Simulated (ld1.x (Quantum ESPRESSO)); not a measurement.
Pu (Z = 94), TM semilocal: configuration errors across variants

- Element: Pu
- Generator: ld1.x (Quantum ESPRESSO) 7.5
- Type: norm-conserving Troullier–Martins (semilocal form)
- Functional: PBE
- Relativity: scalar-relativistic
- Frozen core: [Xe] 4f14 5d10
- Valence charge: 16
- Reference configuration: 5f6 6s2 6p6 6d0 7s0 7p0 (charge +2)
- Partial waves: 6s (bound): rc 2.15 bohr; 6d (bound, empty): rc 3.15 bohr; 5f (bound): rc 1.35 bohr; 6p (bound): rc 3.00 bohr
- Local potential: the p channel
- Core correction: none

All-electron excitation energies from the reference (eV): (1) 5f6 6s2 6p6 6d0 7s2 7p0 -18.047; (2) 5f6 6s2 6p6 6d0 7s1 7p0 -11.720; (3) 5f5 6s2 6p6 6d0 7s0 7p0 21.663; (4) 5f7 6s2 6p6 6d0 7s0 7p0 -9.635; (5) 5f4 6s2 6p6 6d0 7s0 7p0 57.315; (6) 5f6 6s2 6p6 6d0 7s1.5 7p0 -15.519.

A semilocal file is local in each channel, so a ghost entry of none says nothing of the separable form that plane-wave codes build from it.

Tests that are not counted but printed errors over 1 eV. “base”: 5f6 6s2 6p6 6d0 7s0 7p2 (solver errors, printed error -7.4 eV). “core correction a·sin(br)/r model core inside 0.56 bohr”: 5f6 6s2 6p6 6d0 7s0 7p2 (solver errors, printed error -7.4 eV). “core correction a·sin(br)/r model core inside 0.70 bohr”: 5f6 6s2 6p6 6d0 7s0 7p2 (solver errors, printed error -7.4 eV). “core correction a·sin(br)/r model core inside 0.86 bohr”: 5f6 6s2 6p6 6d0 7s0 7p2 (solver errors, printed error -7.4 eV). “core correction a·sin(br)/r model core inside 1.00 bohr”: 5f6 6s2 6p6 6d0 7s0 7p2 (solver errors, printed error -7.4 eV).

A true bound ghost makes a file unfit for plane-wave use even where its test errors are small: the radial tests pick states by their node count and pass the ghost by. Where a test does run into it, the solver fails or the error is huge.

Errors AE − PS in meV (a dash: test not solved or not reliable):

```csv
change,(1),(2),(3),(4),(5),(6),bound ghosts
base,+1682,+1113,+140,+8.6,+593,+1454,p (extra level of the local part)
core correction a·sin(br)/r model core inside 0.56 bohr,+1669,+1108,+129,+5.7,+528,+1444,p (extra level of the local part)
core correction a·sin(br)/r model core inside 0.70 bohr,+1669,+1108,+129,+5.7,+528,+1444,p (extra level of the local part)
core correction a·sin(br)/r model core inside 0.86 bohr,+1669,+1108,+129,+5.7,+528,+1444,p (extra level of the local part)
core correction a·sin(br)/r model core inside 1.00 bohr,+1669,+1108,+129,+5.8,+529,+1445,p (extra level of the local part)
core correction a·sin(br)/r model core inside 1.30 bohr,+1670,+1109,+132,+6.4,+546,+1445,p (extra level of the local part)
core correction a·sin(br)/r model core inside 1.42 bohr,+1672,+1109,+134,+6.8,+558,+1446,p (extra level of the local part)
core correction a·sin(br)/r model core inside 1.64 bohr,+1678,+1112,+137,+7.5,+577,+1451,p (extra level of the local part)
```

(1) Give the same row for: core correction a·sin(br)/r model core inside 1.20 bohr.

Answers

(1) +1670, +1108, +131, +6.1, +539, +1445; bound ghosts: p (extra level of the local part). Not counted: 5f6 6s2 6p6 6d0 7s0 7p2 (solver errors, printed error -7.4 eV).

Time and hardware: 9 timed runs behind this took 2.6 to 2.7 s of wall time each (median 2.7 s), on one thread (processor not recorded).
